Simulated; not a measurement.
PBE against PBE0 for C3H9OSi (SMILES [CH2][Si](C)(C)O), multiplicity 2. Each level is taken at its own relaxed geometries (where no basis is named, def2-TZVP; DFT functionals carry a dispersion term only where D3 is named).

The structure compared is the lowest at PBE0 among those that both levels reach and that pass the checks made (modes over 15 cm⁻¹, clear bonding, no singlet with degenerate open orbitals and, where defined, T1 under 0.022 for singlets or 0.03 for open shells and <S²> within 0.1 of the pure value). Its geometry at PBE0:

```xyz
14

C      0.5218     1.6791    -0.6456
Si    -0.0871     0.1639     0.2229
C     -1.5883    -0.5519    -0.6183
C      1.3025    -1.0841     0.2984
O     -0.6198     0.5608     1.7438
H     -0.0411     2.6092    -0.6612
H      1.4520     1.7162    -1.2062
H     -2.3893     0.1886    -0.6770
H     -1.9639    -1.4121    -0.0574
H     -1.3545    -0.8816    -1.6336
H      2.1723    -0.6849     0.8273
H      1.6280    -1.3674    -0.7068
H      0.9816    -1.9915     0.8164
H     -0.0144     1.0552     2.2974
```
Charge 0, spin multiplicity 2.

```csv
quantity,PBE,PBE0,PBE − PBE0
"[CH2][Si](C)(C)O (Cs) above [CH2][Si](C)(C)O (C1) [another conformation, C–Si–C–H torsions 57/58/59/60/61° against 13/57/59/61°] (kcal/mol)",0.7,0.6,+0.1
mean C–H bond (Å),1.099,1.092,+0.007
mean C–Si bond (Å),1.871,1.861,+0.010
mean O–H bond (Å),0.969,0.958,+0.012
mean O–Si bond (Å),1.680,1.660,+0.020
highest mode (cm⁻¹),3760,3925,-165
harmonic zero-point energy (kcal/mol),67.68,69.69,-2.01
```

Energy differences are electronic, without zero-point terms. The ab initio and DFT runs are unrestricted. Only some starts were tried; other isomers or loose complexes may lie lower. Modes are matched by rank, not by symmetry. 

PBE0 is itself an approximate functional, so these are differences between two approximations. Differences are taken before rounding.
Like structures have the same bonds, angles within 12° and torsions within 30°; open shells and d-metal species must also agree within 0.045 Å and 12 % in the top mode, and such a diatomic may not be both longer by over 0.015 Å and stiffer by over 3 % at one level, to screen out the grossest mismatches of electronic state.
Bonds are judged by distance (1.2 times the sum of covalent radii, 1.32 for bridging hydrogen, 1.5 where pieces are held stiffly; atoms across a flat four-ring of two O, N, S or halogen bridges, and doubly bridged s-block atoms, are not joined).
